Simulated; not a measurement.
`C#CB(O)F` + `C[SiH2]Br` → `OB(F)[SiH2]Br` + `C#CC`  (formal exchange of groups at a B–C bond)

Computed with an electronic-structure code on PBE0-D4/def2-TZVP structures; ΔE is electronic, products minus reactants. CCSD(T)/CBS adds triple-zeta CCSD(T) − MP2 to the extrapolated MP2 energy (def2 sets, frozen cores). This one scheme is used for every species. DFT in def2-TZVPP. For Br outer-core shells are correlated without core-valence functions, which leaves a few kJ/mol of doubt a bond. Scalar relativity is left out up to krypton. One conformer a species, not always the lowest.

CCSD(T)/CBS gives +0.89 eV.

(1) Another level gave +0.82 eV. Which?
A. SCS-MP2/def2-TZVPP
B. PBE-D4/def2-TZVPP
C. r2SCAN0/def2-TZVPP
D. BLYP/def2-TZVPP

Largest T1 diagnostic among the species: 0.014.

## Answers

(1) D. BLYP 0.82, PBE-D4 0.73, r2SCAN0 0.87, SCS-MP2/def2-TZVPP 0.94 eV.

From BLYP to BHLYP (50 % exact exchange), in def2-TZVPP and without D4, ΔE moves by +0.07 eV. At CCSD(T), def2-SVP lies −0.06 eV from the extrapolated value and def2-TZVPP +0.00 eV.

CCSD(T)/CBS has its own doubt, a few kJ/mol and more with outer-core shells, so smaller differences from it don't rank the levels.

Wall times of runs on species here (7 to 8 atoms): PBE-D4/def2-TZVPP single point (4 runs), 0.7 to 1.9 s each; PBE0-D4/def2-TZVP vibrational analysis (4 runs), 21 s to 2.6 min each. They ran on 2 to 4 threads of various Arm Neoverse and Intel Xeon processors (where recorded). Some hosts were shared, so the times are rough. The program was a development build.
